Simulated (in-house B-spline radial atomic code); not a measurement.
# Ac+: [Xe] 4f14 5d10 6s1 6p6 6d1 7s2 (with a hole in an inner shell)

Level of theory: Dirac-Kohn-Sham PBE0, spherical fractional occupations, Fermi nucleus of rms radius 5.66974 fm; calculated with a radial B-spline atomic code at the basis-set limit.

Screening seen three ways: the hydrogenic charge with the same mean radius, Z_r = [3n² - l(l+1)]/(2<r>), the one with the same energy, Z_e = n√(-2ε), and Slater's rules. Values are occupation-weighted means over j. An effective charge above Z reflects the relativistic contraction of the inner shells.

```json
{"shell": "1s", "electrons": "2", "ε (eV)": "-106960", "<r> (bohr)": "0.01433", "Z_r": "104.64", "Z_e": "88.66", "Slater": "88.70"}
{"shell": "2s", "electrons": "2", "ε (eV)": "-19782", "<r> (bohr)": "0.05945", "Z_r": "100.92", "Z_e": "76.26", "Slater": "84.85"}
{"shell": "2p", "electrons": "6", "ε (eV)": "-16892", "<r> (bohr)": "0.05488", "Z_r": "91.10", "Z_e": "70.47", "Slater": "84.85"}
{"shell": "3s", "electrons": "2", "ε (eV)": "-4961.6", "<r> (bohr)": "0.1546", "Z_r": "87.32", "Z_e": "57.29", "Slater": "77.75"}
{"shell": "3p", "electrons": "6", "ε (eV)": "-4134.9", "<r> (bohr)": "0.1573", "Z_r": "79.46", "Z_e": "52.30", "Slater": "77.75"}
{"shell": "3d", "electrons": "10", "ε (eV)": "-3261.8", "<r> (bohr)": "0.1442", "Z_r": "72.79", "Z_e": "46.45", "Slater": "67.85"}
{"shell": "4s", "electrons": "2", "ε (eV)": "-1252.9", "<r> (bohr)": "0.3375", "Z_r": "71.10", "Z_e": "38.38", "Slater": "61.25"}
{"shell": "4p", "electrons": "6", "ε (eV)": "-977.28", "<r> (bohr)": "0.3602", "Z_r": "63.86", "Z_e": "33.90", "Slater": "61.25"}
{"shell": "4d", "electrons": "10", "ε (eV)": "-653.11", "<r> (bohr)": "0.3772", "Z_r": "55.68", "Z_e": "27.71", "Slater": "49.85"}
{"shell": "4f", "electrons": "14", "ε (eV)": "-320.18", "<r> (bohr)": "0.379", "Z_r": "47.49", "Z_e": "19.40", "Slater": "38.45"}
{"shell": "5s", "electrons": "2", "ε (eV)": "-281.48", "<r> (bohr)": "0.7161", "Z_r": "52.37", "Z_e": "22.74", "Slater": "31.35"}
{"shell": "5p", "electrons": "6", "ε (eV)": "-196.46", "<r> (bohr)": "0.8008", "Z_r": "45.58", "Z_e": "19.00", "Slater": "31.35"}
{"shell": "5d", "electrons": "10", "ε (eV)": "-94.896", "<r> (bohr)": "0.9585", "Z_r": "35.99", "Z_e": "13.20", "Slater": "17.85"}
{"shell": "6s", "electrons": "1", "ε (eV)": "-51.646", "<r> (bohr)": "1.59", "Z_r": "33.97", "Z_e": "11.69", "Slater": "11.60"}
{"shell": "6p", "electrons": "6", "ε (eV)": "-31.548", "<r> (bohr)": "1.913", "Z_r": "27.70", "Z_e": "9.14", "Slater": "11.60"}
{"shell": "7s", "electrons": "2", "ε (eV)": "-10.497", "<r> (bohr)": "3.808", "Z_r": "19.30", "Z_e": "6.15", "Slater": "3.85"}
{"shell": "6d", "electrons": "1", "ε (eV)": "-8.6432", "<r> (bohr)": "2.987", "Z_r": "17.08", "Z_e": "4.78", "Slater": "4.00"}
```

The least bound orbital is 6d5/2 at -8.441 eV, while the most diffuse is 7s1/2 (<r> = 3.808 bohr against 3.031 bohr): energy order and size order differ. The part-filled 6s shell lies below the filled 7s shell in orbital energy.

Spin-orbit splittings of the orbital energies (j = l + 1/2 above j = l - 1/2 when positive): 2p 3251 eV, 3p 744.3 eV, 3d 153.3 eV, 4p 191.3 eV, 4d 35.54 eV, 4f 8.927 eV, 5p 42.94 eV, 5d 6.295 eV, 6p 7.356 eV, 6d 0.5061 eV.

For the 1s electron the small component carries 11.8 % of the norm, the zero-frequency Breit interaction raises the level by 455.3 eV, self-energy by 306.6 eV, and vacuum polarisation lowers it by 72.92 eV.

Caution: exact exchange at fractional occupations of open shells leaves self-interaction of up to several eV.

Timing: the calculation behind this took 1.5 s (wall time) on one thread (processor not recorded).
